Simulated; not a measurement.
Values are calculated unless marked as measured or tabulated.
Code: a radial shooting solver on a logarithmic mesh with Libxc functionals. Model: scalar-relativistic Kohn-Sham, PBEsol, spin-polarised, spherical densities, finite nucleus; open shells are filled with parallel spins first (spin-orbit coupling, left out, can overturn this in heavy ions); Fermi nuclear charge, rms radius of each element as measured or else 0.836 A^(1/3) + 0.57 fm. Each species is in its NIST ground configuration. Rank Rf4+, Db4+, Hs4+, Sg4+, Bh4+ by radius at which the density is 0.001 e/bohr^3 (bohr), largest first.

Answer. Bh4+ 3.39, Hs4+ 3.39, Sg4+ 3.35, Db4+ 3.25, Rf4+ 3.04.

Run times: 10 timed runs behind this needed 0.44 to 0.48 s of wall time each (median 0.46 s), on one thread (processor not recorded).
